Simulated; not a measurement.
C2H7BZn can be A, `B[CH](C)[ZnH]`, or B, `C[B](C)[ZnH]`.

Program: an electronic-structure code. Geometries: PBE0-D4/def2-TZVP. ΔE: electronic, gas phase. CCSD(T)/CBS is the MP2 limit (def2-TZVPP, def2-QZVPP) plus CCSD(T) − MP2 in def2-TZVPP, frozen cores. DFT in def2-TZVPP. B3LYP here is the variant with VWN-RPA as its local correlation; programs differ in this. Scalar relativity is left out up to krypton.

A:

```xyz
11

B     0.866   -0.132   -1.159
C    -0.145   -0.519   -0.141
C    -1.435    0.223    0.137
Zn    1.342    0.129    1.134
H     1.802   -0.860   -1.384
H     0.842    0.955   -1.676
H    -0.161   -1.562    0.200
H    -1.722    0.241    1.194
H    -2.261   -0.259   -0.397
H    -1.382    1.255   -0.218
H     2.254    0.530    2.312
```

B:

```xyz
11

C    -0.138    0.896    1.186
B     0.166    0.014   -0.072
C    -0.579   -1.354   -0.237
Zn    1.417    0.733   -1.599
H     0.684    1.536    1.518
H    -0.925    1.596    0.859
H    -0.542    0.348    2.044
H    -1.444   -1.136   -0.885
H    -0.979   -1.775    0.692
H    -0.019   -2.125   -0.773
H     2.358    1.266   -2.734
```

Which isomer does CCSD(T)/CBS put lower? Give the gap. (Best estimate.)

Computed: A, by 0.9 kcal/mol.

Give E(B) − E(A) in kcal/mol with B3LYP, MP2/def2-TZVPP, CCSD(T)/def2-TZVPP, B3LYP-D4, r2SCAN-D4, CCSD/def2-TZVPP, ωB97M-V. (An estimate is asked.)

The program gave: B3LYP -1.7, MP2/def2-TZVPP 2.8, CCSD(T)/def2-TZVPP 1.6, B3LYP-D4 -1.1, r2SCAN-D4 -0.2, CCSD/def2-TZVPP 0.7, ωB97M-V -0.4. The order is the other way round with B3LYP, B3LYP-D4, r2SCAN-D4, ωB97M-V.

Largest T1 diagnostic: 0.014.

In def2-TZVPP, CCSD(T) changes the Hartree–Fock value by +3.7 kcal/mol (the triples alone add +0.9 kcal/mol) and MP2 by +4.9 kcal/mol.

Wall times of runs on species here (11 atoms): PBE0-D4/def2-TZVPP single point (2 runs), 2.7 to 3.4 s each; r2SCAN-D4/def2-TZVPP single point (2 runs), 4.5 to 5.5 s each; B3LYP-D4/def2-TZVPP single point (2 runs), 4.3 to 6 s each; wB97M-V/def2-TZVPP single point (2 runs), 11 to 13 s each; PBE0-D4/def2-TZVP relaxation (2 runs), 18 to 29 s each; PBE0-D4/def2-TZVP vibrational analysis, 2.2 min. They ran on 4 threads of Arm Neoverse V2 (where recorded). Some hosts were shared, so the times are rough. The program was a development build.
